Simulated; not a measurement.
All-electron atom: Bk4+ in [Hg] 5f8 6p5 (not the ground configuration).

Method: Dirac Kohn-Sham, BLYP, spin-unpolarised, spherical densities, point nucleus; open shells fill j = l - 1/2 first; computed with a radial shooting solver on a logarithmic mesh with Libxc functionals.

Energy parts (eV):
part                       energy
total                  -876945.20
kinetic                1112292.95
electron-nucleus      -2295327.22
Hartree                 320491.54
exchange-correlation    -14402.47

Orbitals (lengths in bohr, moments of r in powers of bohr; <r^-3> diverges for s and p1/2; r(max) is where P^2 peaks):
orbital,occ.,eigenvalue (eV),r(max),<r^-3>,<r^2>,<1/r>
1s1/2,2,-132062.9,0.007332,-,0.0002239,136.2
2s1/2,2,-25204.44,0.04463,-,0.003270,34.81
2p1/2,2,-24334.92,0.03136,-,0.002228,34.64
2p3/2,4,-19331.17,0.04098,42910,0.003388,24.24
3s1/2,2,-6498.864,0.1264,-,0.02122,12.56
3p1/2,2,-6105.691,0.1167,-,0.01897,12.44
3p3/2,4,-4936.574,0.1356,10890,0.02503,9.677
3d3/2,4,-4331.461,0.1038,1950,0.01865,9.582
3d5/2,6,-4102.094,0.1088,1452,0.02024,9.059
4s1/2,2,-1736.376,0.2806,-,0.09731,5.386
4p1/2,2,-1556.919,0.2762,-,0.09648,5.265
4p3/2,4,-1243.992,0.3124,2960,0.1228,4.318
4d3/2,4,-963.8314,0.2993,503.0,0.1205,4.144
4d5/2,6,-907.4890,0.3094,363.8,0.1286,3.960
4f5/2,6,-538.4305,0.2598,92.81,0.1186,3.712
4f7/2,8,-523.1022,0.2642,86.22,0.1224,3.643
5s1/2,2,-426.1802,0.5748,-,0.4042,2.427
5p1/2,2,-353.8485,0.5885,-,0.4341,2.312
5p3/2,4,-275.0151,0.6616,741.9,0.5531,1.953
5d3/2,4,-170.0193,0.7050,106.9,0.6784,1.734
5d5/2,6,-158.2828,0.7282,75.97,0.7277,1.662
6s1/2,2,-94.9600,1.205,-,1.904,1.029
6p1/2,2,-73.1174,1.303,-,2.322,0.9216
6p3/2,3,-59.5793,1.495,122.6,3.077,0.7779
5f5/2,6,-45.3187,0.8824,10.26,1.524,1.169
5f7/2,2,-43.7077,0.8998,9.288,1.603,1.139

The highest occupied level is 5f7/2 at -43.708 eV. Summed over all electrons, <r^2> = 45.23 bohr^2, which gives a Langevin (diamagnetic) susceptibility term of -35.8 x 10^-6 cm^3/mol.

Time and hardware: the run behind this took 0.31 s (wall time) on one thread of Arm Neoverse N1. The host was shared, so the time is rough.
